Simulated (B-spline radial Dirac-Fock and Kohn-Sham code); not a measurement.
## Core and valence levels of Pu⁷²⁺

System: plutonium as Pu⁷²⁺, 1s2 2s2 2p6 3s2 3p6 3d4; nuclear rms radius 5.8948 fm (A = 244).

The computed values come from a radial atomic solver: multi-electron Dirac-Fock with separately optimised hole states, Breit and Lamb-shift corrections added in first order. The model has no electron correlation. Energies are counted from the vacuum level.

All terms are in eV, carry their sign (relaxation lowers the binding energy) and add up to the binding energy; ⟨r⟩ is the mean radius of the orbital in the initial state.

```
subshell  −ε (Koopmans)  relaxation    Breit  self-energy  vacuum polarisation  binding energy  ⟨r⟩ (bohr)
       K       128443.7      -48.76  -517.50      -373.31                96.09        127600.2       0.013
      L1        28880.6      -13.83   -65.66       -62.90                15.62         28753.8       0.054
      L2        28083.8      -18.00  -106.36        -6.55                 2.04         27954.9       0.044
      L3        23766.9      -13.57   -55.02        -6.21                -0.40         23691.7       0.054
      M1        11013.0       -1.96   -15.58       -16.27                 4.02         10983.2       0.137
      M2        10677.4       -2.52   -25.24        -2.34                 0.62         10647.9       0.128
      M3         9565.3       -1.80   -12.89        -2.06                -0.10          9548.5       0.144
    M4,5         9008.0       -2.47    -8.35         0.31                -0.12          8997.4       0.127
```

For the deepest level, K (1s), the Breit terms make up -0.406 % of the binding energy, QED -0.217 % and orbital relaxation -0.038 %.

Spin-orbit splittings: 2p 4263.2 eV, 3p 1099.4 eV.

Going to the tabulated ground configuration of the next ion removes an electron from M4,5 (3d), computed at 8997.4 eV. NIST lists 9130 ± 70 eV as the ionisation energy of this species (theoretical), +132.61 eV from the computed value. Where a p, d or f shell is open in either ion the computed value averages over both j values and all terms, while the table refers to the lowest levels; that difference holds spin-orbit splitting (largest in heavy or highly charged ions), term energies where several electrons share open shells, and correlation, and it can reach 10 % or more.
